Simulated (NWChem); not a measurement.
|  | SMILES | formula | geometry optimised at |
|---|---|---|---|
| A | [SiH2](F)[SiH3] | Si2H5F | PBE-D3(BJ)/def2-SVP |
| B | C1[Si@@](OC=1)(F)O | C2H3FO2Si | PBE0/def2-SVP |
| C | B(F)(F)C=C | C2H3BF2 | B3LYP/6-31G* (spherical d) |
| D | Br[Si](Br)(Br)Br | SiBr4 | B3LYP/6-31G* (spherical d) |

Rank by dipole moment, lowest first, as NWChem gives it at PBE/6-31G*. Flexible species stand in one conformer each, which need not be the lowest.

D (0.00 D), A (1.23 D), C (1.69 D), B (2.97 D)
